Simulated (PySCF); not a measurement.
CH₂NO, charge -1, singlet, at a GFN2-xTB geometry (a state made from the parent by changing its charge). Base run: CCSD(T)/6-31G* (PySCF).

PySCF was given this input:
```python
from pyscf import gto, scf, cc

mol = gto.M(
    atom='''
N     0.89461821   -0.77000683   -0.05385205
C    -0.27414061   -0.22065679    0.04968248
O    -0.64358705    0.97086377    0.00844482
H     1.60645784   -0.03987476   -0.19427966
H    -1.07524524   -1.01304683    0.20559058
''',
    basis='6-31g*',
    charge=-1,
    verbose=4,
)

mf = scf.RHF(mol)
mf.kernel()

mycc = cc.CCSD(mf)
mycc.kernel()
et = mycc.ccsd_t()
print('E(CCSD(T)) = %.10f' % (mycc.e_tot + et))
```

Each row names what was changed in the base input (with any setting that the change needs).

```csv
change,ΔE vs base (mEh),MP2 correlation (Eh),CC correlation without the perturbative part (Eh),basis functions
base,0.000,-0.47112,-0.48452,46
cc.iterative_damping = 0.8,0.000,-0.47112,-0.48452,46
density fitting = JK and correlation,0.018,-0.47116,-0.48461,46
method = mp2,28.340,-0.47112,-,46
cart = on,-11.305,-0.48135,-0.49397,49
cc.diis_space = 10,0.000,-0.47112,-0.48452,46
frozen = 4,64.250,-0.40908,-0.42187,46
cc.direct = True,0.000,-0.47112,-0.48452,46
method = ccsd,14.938,-0.47112,-0.48452,46
cc.level_shift = 0.2,0.000,-0.47112,-0.48452,46
```
